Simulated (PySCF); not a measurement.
`N#C[C@@H]1CCO[S@@]1=O`, C4H5NO2S

Geometry:
```json
{"atom": "N1", "x (Å)": "3.235", "y (Å)": "0.344", "z (Å)": "0.317"}
{"atom": "C2", "x (Å)": "2.110", "y (Å)": "0.189", "z (Å)": "0.460"}
{"atom": "C3", "x (Å)": "0.710", "y (Å)": "0.004", "z (Å)": "0.641"}
{"atom": "C4", "x (Å)": "-0.004", "y (Å)": "-0.720", "z (Å)": "-0.491"}
{"atom": "C5", "x (Å)": "-1.487", "y (Å)": "-0.457", "z (Å)": "-0.234"}
{"atom": "O6", "x (Å)": "-1.624", "y (Å)": "0.841", "z (Å)": "0.310"}
{"atom": "S7", "x (Å)": "-0.218", "y (Å)": "1.670", "z (Å)": "0.590"}
{"atom": "O8", "x (Å)": "0.233", "y (Å)": "2.310", "z (Å)": "-0.615"}
{"atom": "H9", "x (Å)": "0.497", "y (Å)": "-0.435", "z (Å)": "1.619"}
{"atom": "H10", "x (Å)": "0.301", "y (Å)": "-0.272", "z (Å)": "-1.440"}
{"atom": "H11", "x (Å)": "0.215", "y (Å)": "-1.787", "z (Å)": "-0.516"}
{"atom": "H12", "x (Å)": "-1.896", "y (Å)": "-1.168", "z (Å)": "0.495"}
{"atom": "H13", "x (Å)": "-2.076", "y (Å)": "-0.518", "z (Å)": "-1.153"}
```

The calculation used PySCF 2.14.0, TDDFT CAM-B3LYP/def2-SVPD circular dichroism and optical rotation, one conformer, gas phase. Geometry: GFN2-xTB.

**Question.** Draw the ECD and absorption spectra from the lowest 8 states, each a Gaussian of half-width 0.25 eV at 1/e height.

**Answer.** 
```csv
E (eV),λ (nm),Δε (L mol⁻¹ cm⁻¹),ε (L mol⁻¹ cm⁻¹)
5.16,241,-0.14,57.8
5.25,236,-0.60,244
5.35,232,-1.85,748
5.45,227,-4.12,1660
5.55,223,-6.66,2690
5.65,219,-7.81,3160
5.75,215,-6.66,2690
5.85,212,-4.10,1670
5.95,208,-1.71,767
6.05,205,+0.12,347
6.15,201,+2.66,457
6.25,198,+7.83,1130
6.35,195,+15.97,2280
6.45,192,+23.59,3360
6.55,189,+25.23,3630
6.65,186,+19.35,2920
6.75,184,+10.10,1970
6.85,181,+2.56,1620
6.95,178,-0.91,2060
7.05,176,-0.42,2930
7.15,173,+1.82,3800
7.25,171,+2.44,4450
7.35,169,+0.73,4680
7.45,166,+0.06,4290
```
Δε uses R in velocity form, ε uses f in length form. Only the states computed contribute, so the short-wavelength end is incomplete.

Timing: the PySCF run behind this (13 atoms in its input) took 69 s of wall time on one thread of Intel Xeon 6975P-C, with a peak memory of 0.99 GiB. The host was shared with other jobs, which can slow a run.
